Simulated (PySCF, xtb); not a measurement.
C5H10O, SMILES C1OCC[C@@H]1C.

xtb with GFN2-xTB at its own geometry gives an orbital gap of 10.91 eV and a dipole moment of 2.14 D.

Geometry: r2SCAN-D4/def2-SVP. Other conformers were not sampled.

Problem. What does PBE/def2-TZVP (PySCF) give? (The exact figures need the calculation; the answer reports its results.)

Solution. gap 5.76 eV (levels -5.46 and 0.31 eV), dipole 1.73 D.
